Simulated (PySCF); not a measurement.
PySCF job for C5H5F, SMILES C(#C)CC(=C)F, HF/def2-TZVP. Geometry: PBE0-D3(BJ)/def2-SVP. This is a generated structure with no PubChem entry under its InChIKey; it may be hypothetical. Other conformers were not sampled.

```python
import numpy as np
from pyscf import gto, scf, dft, lo
from pyscf.data import radii
from pyscf.prop.polarizability import rks as pol

mol = gto.M(
    atom='''
    C     2.41225163    0.01721339    1.00817874
    C     1.46778732   -0.35303207    0.34930934
    C     0.32748638   -0.80007325   -0.44435166
    C    -0.89400693    0.04970194   -0.26378349
    C    -2.08974730   -0.34714575    0.15805034
    F    -0.67876222    1.32250188   -0.59965733
    H     3.25017028    0.34894264    1.59287581
    H     0.60813400   -0.78510417   -1.51334071
    H     0.07867275   -1.84290213   -0.19545850
    H    -2.91435983    0.36352550    0.23076790
    H    -2.25638402   -1.38696415    0.43765190
    ''',
    basis='def2-TZVP',
    charge=0,
    spin=0,
    max_memory=1600,
    verbose=4,
)
mf = scf.RHF(mol).density_fit(auxbasis='def2-universal-jkfit')
mf.conv_tol = 1e-10
mf.max_cycle = 100
mf.kernel()
mf.analyze()

# [left out here: the lines that compute and print the populations, bond orders and multipoles]
```

Log of the run:

```
PySCF version 2.14.0

[INPUT] verbose = 4
[INPUT] num. atoms = 11
[INPUT] num. electrons = 44
[INPUT] charge = 0
[INPUT] spin (= nelec alpha-beta = 2S) = 0
[INPUT] symmetry False subgroup None
[INPUT] Mole.unit = angstrom
[INPUT] Symbol           X                Y                Z      unit          X                Y                Z       unit  Magmom
[INPUT]  1 C      2.412251630000   0.017213390000   1.008178740000 AA    4.558494924236   0.032528592775   1.905181703209 Bohr   0.0
[INPUT]  2 C      1.467787320000  -0.353032070000   0.349309340000 AA    2.773716043909  -0.667133925488   0.660098985353 Bohr   0.0
[INPUT]  3 C      0.327486380000  -0.800073250000  -0.444351660000 AA    0.618859567725  -1.511919322091  -0.839702940396 Bohr   0.0
[INPUT]  4 C     -0.894006930000   0.049701940000  -0.263783490000 AA   -1.689428251163   0.093923054460  -0.498478552282 Bohr   0.0
[INPUT]  5 C     -2.089747300000  -0.347145750000   0.158050340000 AA   -3.949050066549  -0.656010392807   0.298671856494 Bohr   0.0
[INPUT]  6 F     -0.678762220000   1.322501880000  -0.599657330000 AA   -1.282674699502   2.499166352422  -1.133188122288 Bohr   0.0
[INPUT]  7 H      3.250170280000   0.348942640000   1.592875810000 AA    6.141931687401   0.659406022783   3.010099031345 Bohr   0.0
[INPUT]  8 H      0.608134000000  -0.785104170000  -1.513340710000 AA    1.149206707036  -1.483631860554  -2.859799475055 Bohr   0.0
[INPUT]  9 H      0.078672750000  -1.842902130000  -0.195458500000 AA    0.148669950966  -3.482580300078  -0.369363033718 Bohr   0.0
[INPUT] 10 H     -2.914359830000   0.363525500000   0.230767900000 AA   -5.507341907134   0.686963634296   0.436088129341 Bohr   0.0
[INPUT] 11 H     -2.256384020000  -1.386964150000   0.437651900000 AA   -4.263947829645  -2.620982388090   0.827042228896 Bohr   0.0

nuclear repulsion = 201.862737193923
number of shells = 86
number of NR pGTOs = 316
number of NR cGTOs = 216
basis = def2-TZVP
ecp = {}


[settings echo left out]
init E= -292.826316926877
  HOMO = -0.242854761997016  LUMO = 0.070212635678164  gap/eV = 8.51900
cycle= 1 E= -291.603809927428  delta_E= 1.22  |g|= 0.621  |ddm|= 3.12
  HOMO = -0.399414397119161  LUMO = 0.0941112930365672  gap/eV = 13.42952
cycle= 2 E= -291.684570954793  delta_E= -0.0808  |g|= 0.356  |ddm|= 0.902
  HOMO = -0.375952251298764  LUMO = 0.129805887831548  gap/eV = 13.76238
cycle= 3 E= -291.70789665015  delta_E= -0.0233  |g|= 0.0818  |ddm|= 0.275
  HOMO = -0.375555760682733  LUMO = 0.131247141363914  gap/eV = 13.79081
cycle= 4 E= -291.709884828478  delta_E= -0.00199  |g|= 0.0268  |ddm|= 0.147
  HOMO = -0.376891365578734  LUMO = 0.131747803810362  gap/eV = 13.84078
cycle= 5 E= -291.710067316479  delta_E= -0.000182  |g|= 0.00758  |ddm|= 0.033
  HOMO = -0.377258081602979  LUMO = 0.131426308962854  gap/eV = 13.84201
cycle= 6 E= -291.710086258081  delta_E= -1.89e-05  |g|= 0.00232  |ddm|= 0.0155
  HOMO = -0.376965813774264  LUMO = 0.131577449829134  gap/eV = 13.83817
cycle= 7 E= -291.71008918861  delta_E= -2.93e-06  |g|= 0.000802  |ddm|= 0.00649
  HOMO = -0.377028964922492  LUMO = 0.1315746799367  gap/eV = 13.83981
cycle= 8 E= -291.710089633229  delta_E= -4.45e-07  |g|= 0.000294  |ddm|= 0.00236
  HOMO = -0.37702373422787  LUMO = 0.131581253012295  gap/eV = 13.83985
cycle= 9 E= -291.710089687966  delta_E= -5.47e-08  |g|= 8.98e-05  |ddm|= 0.000686
  HOMO = -0.377015739390208  LUMO = 0.131583381578779  gap/eV = 13.83969
cycle= 10 E= -291.710089694355  delta_E= -6.39e-09  |g|= 4.56e-05  |ddm|= 0.000274
  HOMO = -0.377019181379932  LUMO = 0.131583633632696  gap/eV = 13.83979
cycle= 11 E= -291.71008969617  delta_E= -1.81e-09  |g|= 1.61e-05  |ddm|= 0.000124
  HOMO = -0.377019655944802  LUMO = 0.131583418005608  gap/eV = 13.83979
cycle= 12 E= -291.71008969652  delta_E= -3.5e-10  |g|= 7.88e-06  |ddm|= 3.76e-05
  HOMO = -0.37701929020891  LUMO = 0.131583650759189  gap/eV = 13.83979
cycle= 13 E= -291.71008969663  delta_E= -1.1e-10  |g|= 3.56e-06  |ddm|= 2.23e-05
  HOMO = -0.377019488933936  LUMO = 0.131583528359507  gap/eV = 13.83979
cycle= 14 E= -291.710089696649  delta_E= -1.86e-11  |g|= 1.34e-06  |ddm|= 1.15e-05
  HOMO = -0.377019265483167  LUMO = 0.131583557092049  gap/eV = 13.83979
Extra cycle  E= -291.710089696651  delta_E= -1.93e-12  |g|= 8.42e-07  |ddm|= 2.76e-06
converged SCF energy = -291.710089696651
**** SCF Summaries ****
Total Energy =                        -291.710089696650584
Nuclear Repulsion Energy =             201.862737193923152
One-electron Energy =                 -797.967105358394974
Two-electron Energy =                  304.394278467821266
Two-electron Coulomb Energy =          342.112151038305683
DFT Exchange-Correlation Energy =      -37.717872570484417
HOMO-LUMO gap [eV] =                    13.839787735955783
**** MO energy ****
MO #1   energy= -26.3092323927405  occ= 2
MO #2   energy= -11.3374485450781  occ= 2
MO #3   energy= -11.2784664299874  occ= 2
MO #4   energy= -11.2447870836805  occ= 2
MO #5   energy= -11.2342370437613  occ= 2
[...]
pop of  1 C 4dxy          0.00028
pop of  1 C 4dyz          0.00021
pop of  1 C 4dz^2         0.00021
pop of  1 C 4dxz          0.00018
pop of  1 C 4dx2-y2       0.00022
pop of  1 C 4f-3          0.00053
pop of  1 C 4f-2          0.00077
pop of  1 C 4f-1          0.00008
pop of  1 C 4f+0          0.00050
pop of  1 C 4f+1          0.00041
pop of  1 C 4f+2          0.00093
pop of  1 C 4f+3          0.00031
pop of  2 C 1s            1.99999
pop of  2 C 2s            0.97942
pop of  2 C 3s            0.00296
pop of  2 C 4s            0.00166
pop of  2 C 5s            0.00013
pop of  2 C 2px           0.99352
pop of  2 C 2py           1.07878
pop of  2 C 2pz           1.08737
pop of  2 C 3px           0.00415
pop of  2 C 3py           0.00394
pop of  2 C 3pz           0.00299
pop of  2 C 4px           0.00093
pop of  2 C 4py           0.00097
pop of  2 C 4pz           0.00114
pop of  2 C 3dxy          0.00278
pop of  2 C 3dyz          0.00140
pop of  2 C 3dz^2         0.00215
pop of  2 C 3dxz          0.00228
pop of  2 C 3dx2-y2       0.00151
pop of  2 C 4dxy          0.00024
pop of  2 C 4dyz          0.00009
pop of  2 C 4dz^2         0.00031
pop of  2 C 4dxz          0.00015
pop of  2 C 4dx2-y2       0.00063
pop of  2 C 4f-3          0.00085
pop of  2 C 4f-2          0.00013
pop of  2 C 4f-1          0.00006
pop of  2 C 4f+0          0.00085
pop of  2 C 4f+1          0.00059
pop of  2 C 4f+2          0.00011
pop of  2 C 4f+3          0.00032
pop of  3 C 1s            1.99999
pop of  3 C 2s            0.91393
pop of  3 C 3s            0.00594
pop of  3 C 4s            0.00033
pop of  3 C 5s            0.00025
pop of  3 C 2px           1.03446
pop of  3 C 2py           0.69554
pop of  3 C 2pz           0.94380
pop of  3 C 3px           0.00560
pop of  3 C 3py           0.00845
pop of  3 C 3pz           0.00369
pop of  3 C 4px           0.00046
pop of  3 C 4py           0.00019
pop of  3 C 4pz           0.00028
pop of  3 C 3dxy          0.00464
pop of  3 C 3dyz          0.00326
pop of  3 C 3dz^2         0.00330
pop of  3 C 3dxz          0.00285
pop of  3 C 3dx2-y2       0.00269
pop of  3 C 4dxy          0.00050
pop of  3 C 4dyz          0.00035
pop of  3 C 4dz^2         0.00009
pop of  3 C 4dxz          0.00013
pop of  3 C 4dx2-y2       0.00096
pop of  3 C 4f-3          0.00094
pop of  3 C 4f-2          0.00027
pop of  3 C 4f-1          0.00042
pop of  3 C 4f+0          0.00048
pop of  3 C 4f+1          0.00044
pop of  3 C 4f+2          0.00043
pop of  3 C 4f+3          0.00049
pop of  4 C 1s            1.99999
pop of  4 C 2s            1.00971
pop of  4 C 3s            0.00389
pop of  4 C 4s            0.00100
pop of  4 C 5s            0.00014
pop of  4 C 2px           1.06480
pop of  4 C 2py           1.10965
pop of  4 C 2pz           1.08151
pop of  4 C 3px           0.00606
pop of  4 C 3py           0.00504
pop of  4 C 3pz           0.00815
pop of  4 C 4px           0.00096
pop of  4 C 4py           0.00081
pop of  4 C 4pz           0.00032
pop of  4 C 3dxy          0.00256
pop of  4 C 3dyz          0.00051
pop of  4 C 3dz^2         0.00259
pop of  4 C 3dxz          0.00274
pop of  4 C 3dx2-y2       0.00316
pop of  4 C 4dxy          0.00044
pop of  4 C 4dyz          0.00013
pop of  4 C 4dz^2         0.00005
pop of  4 C 4dxz          0.00006
pop of  4 C 4dx2-y2       0.00027
pop of  4 C 4f-3          0.00089
pop of  4 C 4f-2          0.00018
pop of  4 C 4f-1          0.00027
pop of  4 C 4f+0          0.00031
pop of  4 C 4f+1          0.00034
pop of  4 C 4f+2          0.00033
pop of  4 C 4f+3          0.00038
pop of  5 F 1s            1.99999
pop of  5 F 2s            1.82408
pop of  5 F 3s            0.00363
pop of  5 F 4s            0.00071
pop of  5 F 5s            0.00001
pop of  5 F 2px           1.95562
pop of  5 F 2py           1.59791
pop of  5 F 2pz           1.91517
pop of  5 F 3px           0.00472
pop of  5 F 3py           0.00128
pop of  5 F 3pz           0.00255
pop of  5 F 4px           0.00094
pop of  5 F 4py           0.00100
pop of  5 F 4pz           0.00106
pop of  5 F 3dxy          0.00147
pop of  5 F 3dyz          0.00206
pop of  5 F 3dz^2         0.00113
pop of  5 F 3dxz          0.00014
pop of  5 F 3dx2-y2       0.00332
pop of  5 F 4dxy          0.00016
pop of  5 F 4dyz          0.00019
pop of  5 F 4dz^2         0.00010
pop of  5 F 4dxz          0.00002
pop of  5 F 4dx2-y2       0.00030
pop of  5 F 4f-3          0.00011
pop of  5 F 4f-2          0.00002
pop of  5 F 4f-1          0.00007
pop of  5 F 4f+0          0.00004
pop of  5 F 4f+1          0.00000
pop of  5 F 4f+2          0.00007
pop of  5 F 4f+3          0.00007
pop of  6 H 1s            0.81402
pop of  6 H 2s            0.00816
pop of  6 H 3s            0.00337
pop of  6 H 2px           0.00097
pop of  6 H 2py           0.00018
pop of  6 H 2pz           0.00049
pop of  7 H 1s            0.85867
pop of  7 H 2s            0.00556
pop of  7 H 3s            0.00233
pop of  7 H 2px           0.00018
pop of  7 H 2py           0.00003
pop of  7 H 2pz           0.00127
pop of  8 H 1s            0.86046
pop of  8 H 2s            0.00511
pop of  8 H 3s            0.00219
pop of  8 H 2px           0.00012
pop of  8 H 2py           0.00129
pop of  8 H 2pz           0.00008
pop of  9 H 1s            0.86327
pop of  9 H 2s            0.00642
pop of  9 H 3s            0.00220
pop of  9 H 2px           0.00084
pop of  9 H 2py           0.00060
pop of  9 H 2pz           0.00013
pop of  10 H 1s           0.86900
pop of  10 H 2s           0.00562
pop of  10 H 3s           0.00204
pop of  10 H 2px          0.00018
pop of  10 H 2py          0.00120
pop of  10 H 2pz          0.00028
 [note: PySCF takes these on meta-Lowdin orbitals]
 ** Mulliken atomic charges  **
charge of    0C =     -0.21097
charge of    1C =     -0.04003
charge of    2C =     -0.17240
charge of    3C =      0.36485
charge of    4C =     -0.30721
charge of    5F =     -0.31795
charge of    6H =      0.17280
charge of    7H =      0.13195
charge of    8H =      0.13076
charge of    9H =      0.12653
charge of   10H =      0.12167
Dipole moment(X, Y, Z, Debye): -0.23026, -1.63856,  0.03757
Mulliken charges [-0.0753 -0.1096 -0.2723  0.27   -0.3229 -0.2678  0.2071  0.1424  0.1391
  0.1474  0.1418] spin [0. 0. 0. 0. 0. 0. 0. 0. 0. 0. 0.]
lowdin charges [-0.098  -0.1059 -0.1881 -0.2829 -0.1929  0.1535  0.1301  0.1628  0.1623
  0.1296  0.1294] spin [0. 0. 0. 0. 0. 0. 0. 0. 0. 0. 0.]
meta_lowdin charges [-0.211  -0.04   -0.1724  0.3649 -0.3072 -0.318   0.1728  0.132   0.1308
  0.1265  0.1217] spin [0. 0. 0. 0. 0. 0. 0. 0. 0. 0. 0.]
IAO charges [-0.2375 -0.0326 -0.2434  0.3722 -0.3642 -0.3254  0.2019  0.1621  0.1603
  0.1568  0.1499] spin [0. 0. 0. 0. 0. 0. 0. 0. 0. 0. 0.]
bond order C1-C2: Mayer 2.863, Wiberg (Lowdin) 2.983
bond order C1-C3: Mayer -0.134, Wiberg (Lowdin) 0.253
bond order C2-C3: Mayer 1.095, Wiberg (Lowdin) 1.258
bond order C2-C4: Mayer -0.027, Wiberg (Lowdin) 0.159
bond order C3-C4: Mayer 1.001, Wiberg (Lowdin) 1.159
bond order C3-C5: Mayer 0.034, Wiberg (Lowdin) 0.207
bond order C4-C5: Mayer 1.951, Wiberg (Lowdin) 2.108
bond order C4-F6: Mayer 0.952, Wiberg (Lowdin) 1.673
bond order C5-F6: Mayer -0.001, Wiberg (Lowdin) 0.151
bond order C1-H7: Mayer 0.921, Wiberg (Lowdin) 0.918
bond order C2-H7: Mayer 0.042, Wiberg (Lowdin) 0.121
bond order C3-H8: Mayer 0.983, Wiberg (Lowdin) 0.812
bond order C3-H9: Mayer 0.987, Wiberg (Lowdin) 0.817
bond order C4-H10: Mayer -0.002, Wiberg (Lowdin) 0.123
bond order C5-H10: Mayer 0.966, Wiberg (Lowdin) 0.888
bond order C4-H11: Mayer 0.005, Wiberg (Lowdin) 0.122
bond order C5-H11: Mayer 0.956, Wiberg (Lowdin) 0.885
dipole / D [-0.2303 -1.6386  0.0376] traceless quadrupole (Buckingham) / D A [[ 4.4476  3.3163  1.7758]
 [ 3.3163 -2.6505  2.5576]
 [ 1.7758  2.5576 -1.7971]]
ESP charges [-0.6606  0.3137 -0.5475  0.5556 -0.7766 -0.2225  0.3854  0.2067  0.2025
  0.2752  0.2681]
Isotropic polarizability 55.7610124642
Polarizability anisotropy 31.2428600549
 [note: PySCF takes this from the diagonal elements only, so it depends on the molecule's orientation; the off-diagonal elements (xy 7.43, xz 5.47, yz 1.92 bohr^3) make the rotation-invariant anisotropy larger]
```

The run converged.

Cost: around 19 core-seconds (rough).
